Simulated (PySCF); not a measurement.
Calculation: PBE-D3(BJ)/def2-TZVP // PBE-D3(BJ)/def2-SVP (PySCF). Isolated molecules, 0 K electronic values unless said otherwise. One relaxed conformer stands for a flexible species; it need not be the lowest. 

Reference species: [Au(CO)(CN)] (neutral, multiplicity 1).

```json
{
 "mean_distance_from_the_central_atom_to_its_bonded_neighbours": "1.962 Å",
 "charge on the central atom (Mulliken)": "0.27 e",
 "coordination_number": "2"
}
```

Changed species: [Au(H2O)(OH)] (L = H2O, X = OH; the reference has L = CO, X = CN).

What does the change do to the mean distance from the central atom to its bonded neighbours, charge on the central atom (Mulliken) and coordination number?

the mean distance from the central atom to its bonded neighbours rises by 0.099 Å, to 2.061 Å; the charge on the central atom (Mulliken) drops by 0.17 e, to 0.10 e; the coordination number is nearly the same.
